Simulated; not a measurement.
The gradient vanishes at this geometry of [Cl2HSi]+ (point group C1).

```xyz
4

Cl    -1.8136    -0.6743    -0.1471
Si    -0.1085    -0.0650     0.6689
Cl     1.6951    -0.4754    -0.2089
H      0.2269     1.2148    -0.3128
```
Charge +1, spin multiplicity 3.

### Question
Is this stationary point a minimum or a saddle point for PBE0/def2-TZVP, unrestricted? Give the evidence from the Hessian.

### Answer
Minimum. Harmonic wavenumbers (cm⁻¹): 158, 320, 487, 494, 654, 1340. At this level the state lies 79.1 kcal/mol above the end found at multiplicity 1. At this point <S²> = 2.01.
